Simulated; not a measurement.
Species: Ce46+. Configuration: [Ne] 3s2.

All-electron calculation, Dirac Kohn-Sham, PBEsol, spin-unpolarised, spherical densities, point nucleus. Program: a radial shooting solver on a logarithmic mesh with Libxc functionals.

Energy parts (hartree):
part                       energy
total                  -6782.7786
kinetic                 7387.8847
electron-nucleus      -14773.0294
Hartree                  707.5653
exchange-correlation    -105.1992

Orbitals (lengths in bohr, moments of r in powers of bohr):
orbital  occ.  eigenvalue (hartree)      <r^4>  small-component weight
1s1/2       2             -1594.912  1.770e-06                4.61e-02
2s1/2       2             -346.5839  0.0002679                1.03e-02
2p1/2       2             -335.1077  0.0001662                1.03e-02
2p3/2       4             -318.0977  0.0002049                9.74e-03
3s1/2       2             -140.9203   0.007157                4.04e-03
3p1/2       0             -136.8926   0.006112                3.98e-03
3p3/2       0             -132.4382   0.006982                3.84e-03
4s1/2       0             -75.67783    0.07646                2.13e-03

The highest occupied level is 3s1/2 at -3834.6 eV. For comparison, the ionisation energy in NIST's Atomic Spectra Database is 3865 eV (theoretical). In exact Kohn-Sham theory the highest level is minus the ionisation energy, but local and semilocal functionals leave it too shallow, through self-interaction and a potential that decays too fast; potentials with the right tail come closer.

Run time: the calculation behind this needed 0.04 s of wall time on one thread (processor not recorded).
